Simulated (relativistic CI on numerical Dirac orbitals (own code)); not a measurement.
**One change at a time: Mt19+**

Base calculation: Dirac-Coulomb-Breit CI, orbitals from a KLI potential per configuration, model QED (radiative potential, 1s self-energy scaled to tabulated hydrogen-like ionisation energies), unscaled Slater integrals.

CI space (outside the closed core [Xe] 4f14 5d10 6p6): 5f4 6s2, 5f6, 5f5 6s, 5f3 6s2 5g, 5f2 6s2 6d2, 5f3 6s2 6d, 5f3 6s2 7s, 5f3 6s2 6f, 5f2 6s2 7s2, 5f4 7s2. Levels of other configurations are missing.

Variants: (1) valence Slater integrals scaled by 0.9; (2) Breit term removed. Shifts of the energy above 5f4 6s2 5I_4, in cm⁻¹, for the lowest level and the first level of each name with at least 55 % of one term (blank where a level changes its place among those of its configuration and J or its character, or is not in the variant):

```json
{"Level": "5f4 6s2 5I_4", "Base": "0.0", "Δ(1)": "0.0", "Δ(2)": "0.0"}
{"Level": "5f4 6s2 5I_5", "Base": "37424.5", "Δ(1)": "+1080.0", "Δ(2)": "+1447.7"}
{"Level": "5f4 6s2 5F_1", "Base": "54510.2", "Δ(1)": "-843.9", "Δ(2)": "+1127.3"}
{"Level": "5f4 6s2 5D_1", "Base": "97051.1", "Δ(1)": "-4761.1", "Δ(2)": "+1122.5"}
{"Level": "5f4 6s2 3P_1", "Base": "113204.3", "Δ(1)": "-1794.7", "Δ(2)": "+2588.5"}
{"Level": "5f4 6s2 3M_9", "Base": "118046.5", "Δ(1)": "-2325.0", "Δ(2)": "+3527.4"}
{"Level": "5f4 6s2 3L_8", "Base": "118737.6", "Δ(1)": "-2221.6", "Δ(2)": "+3438.4"}
{"Level": "5f4 6s2 3I_6", "Base": "123930.1", "Δ(1)": "-2852.5", "Δ(2)": "+3062.0"}
{"Level": "5f4 6s2 3M_10", "Base": "136351.7", "Δ(1)": "-3808.8", "Δ(2)": "+3912.6"}
```

At this charge energies of transitions that change n are usually good to better than 1 %, and those within a shell (Δn = 0) to a few per cent. Terms inside the open d or f shell come out 10 to 20 % too wide with unscaled integrals.

LS names give the leading component of a level, which can be under half, so a name can repeat, a term be missing and a line seem to break the LS rules.

Cost: 3 timed runs behind this needed 3.3 to 4 s of wall time each, on one thread (processor not recorded).
